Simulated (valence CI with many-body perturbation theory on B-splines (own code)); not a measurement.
Results of a calculation; reference values are marked as such.
Cf93+: magnetic and hyperfine properties of the levels

Method: configuration interaction combined with many-body perturbation theory (CI+MBPT): three valence electrons over a frozen Dirac-Fock core [He], a basis of 11 s, 11 p, 9 d, 7 f, 5 g, 2 h, 1 i functions for each j, with the one-electron correlation potential Σ1 (screened to all orders), the two-electron term Σ2, the three-electron term Σ3, Breit, model QED; selected single and double excitations, second order for the rest (own B-spline code, finite nucleus).

The last digits are not significant, and no measured levels were compared; by estimate large intervals hold to a few tenths of a per cent, small ones and those within an open d or f shell to about a per cent.

A/g_I is the dipole constant over the nuclear g factor μ/I (μ in nuclear magnetons, uniformly magnetised nucleus), B/Q the quadrupole constant per barn. Both hold the static response of the core; the bare values leave it out. Large factors of s and p1/2 electrons are usually good to 5 to 10 %; those of open d and f shells near neutrality can be off by tens of per cent, and small factors of p3/2, d and f electrons come from cancelling terms and can be off by a factor of two or in sign, in half-filled shells by more. B is blank for J = 1/2, where it vanishes, and for nearly pure S terms. Energies count from the lowest level.

Levels are named by their leading jj configuration (3d3/2^4 stands for four electrons in 3d with j = 3/2), which in mixed levels can hold well under half, so a name can repeat and another be missing. Letters in brackets count levels of one name in rising energy.

```csv
Level,E (eV),g,A/g_I (MHz),A/g_I bare,B/Q (MHz/b),B/Q bare
(2s^2 2p1/2) J=1/2,0,0.566,3.72e+07,3.71e+07,,
(2s 2p1/2^2) J=1/2,455,1.933,1.03e+08,1.02e+08,,
(2s^2 2p3/2) J=3/2,5603,1.267,2170000,2210000,4570000,4580000
(2s 2p1/2 2p3/2) J=3/2 [a],5924,1.580,2.25e+07,2.23e+07,3570000,3570000
(2s 2p1/2 2p3/2) J=5/2,5966,1.260,2.94e+07,2.92e+07,4280000,4280000
(2s 2p1/2 2p3/2) J=3/2 [b],6083,0.947,-70300,77800,2120000,2120000
(2s 2p1/2 2p3/2) J=1/2,6085,1.275,-4.33e+07,-4.28e+07,,
(2p1/2^2 2p3/2) J=3/2,6546,1.273,2040000,2140000,4480000,4490000
(2s 2p3/2^2) J=5/2,11547,1.390,2.25e+07,2.23e+07,283000,283000
(2s 2p3/2^2) J=1/2,11712,1.892,1.04e+08,1.03e+08,,
(2s 2p3/2^2) J=3/2,11713,1.140,-1.82e+07,-1.79e+07,-230000,-230000
(2p1/2 2p3/2^2) J=3/2,12070,1.408,-5010000,-4860000,114000,114000
(2p1/2 2p3/2^2) J=5/2,12088,1.127,9130000,9180000,-9240,-9250
(2p1/2 2p3/2^2) J=1/2,12180,0.566,3.74e+07,3.73e+07,,
(2p3/2^3) J=3/2,17744,1.263,2080000,2180000,-4620000,-4620000
(2s^2 3s) J=1/2,21268,1.961,3.06e+07,3.04e+07,,
(2s^2 3p1/2) J=1/2,21410,0.633,1.15e+07,1.15e+07,,
(2s 2p1/2 3s) J=1/2 [a],21571,2.342,6.14e+07,6.08e+07,,
(2s 2p1/2 3s) J=3/2,21605,1.482,5.73e+07,5.68e+07,-184000,-185000
(2s 2p1/2 3s) J=1/2 [b],21659,0.613,5.29e+07,5.26e+07,,
(2s 2p1/2 3p1/2) J=1/2 [a],21689,0.222,-3830000,-3620000,,
(2s 2p1/2 3p1/2) J=3/2,21721,1.037,5.10e+07,5.06e+07,-176000,-177000
(2s 2p1/2 3p1/2) J=1/2 [b],21805,1.852,1.05e+08,1.04e+08,,
(2p1/2^2 3s) J=1/2,22100,1.964,3.01e+07,2.98e+07,,
(2p1/2^2 3p1/2) J=1/2,22206,0.624,1.17e+07,1.17e+07,,
(2s^2 3p3/2) J=3/2,23065,1.305,675000,693000,1490000,1500000
(2s^2 3d3/2) J=3/2,23144,0.771,426000,427000,292000,293000
(2s 2p1/2 3p3/2) J=3/2 [a],23367,1.374,4280000,4260000,1470000,1470000
(2s 2p1/2 3p3/2) J=5/2,23403,1.279,2.85e+07,2.83e+07,1300000,1300000
(2s 2p1/2 3p3/2) J=3/2 [b],23412,1.217,1.57e+07,1.56e+07,447000,447000
(2s 2p1/2 3p3/2) J=1/2,23417,1.345,-4.60e+07,-4.56e+07,,
(2s 2p1/2 3d3/2) J=3/2 [a],23432,0.580,-7750000,-7630000,280000,281000
(2s 2p1/2 3d3/2) J=5/2,23468,0.963,2.85e+07,2.83e+07,117000,119000
(2s 2p1/2 3d3/2) J=3/2 [b],23489,1.092,2.72e+07,2.69e+07,198000,198000
(2s 2p1/2 3d3/2) J=1/2,23494,0.454,-4.65e+07,-4.61e+07,,
(2s^2 3d5/2) J=5/2,23535,1.174,383000,381000,311000,312000
(2s 2p1/2 3d5/2) J=5/2 [a],23829,1.282,5910000,5840000,296000,297000
(2p1/2^2 3p3/2) J=3/2,23864,1.221,-1.27e+07,-1.26e+07,863000,864000
(2s 2p1/2 3d5/2) J=7/2,23864,1.193,2.03e+07,2.02e+07,109000,110000
(2s 2p1/2 3d5/2) J=5/2 [b],23879,1.069,2490000,2500000,372000,373000
```

Timing: the calculation behind this took 2.3 min (wall time) on one thread of Arm Neoverse V1. The host was shared with other jobs, which can slow a run.
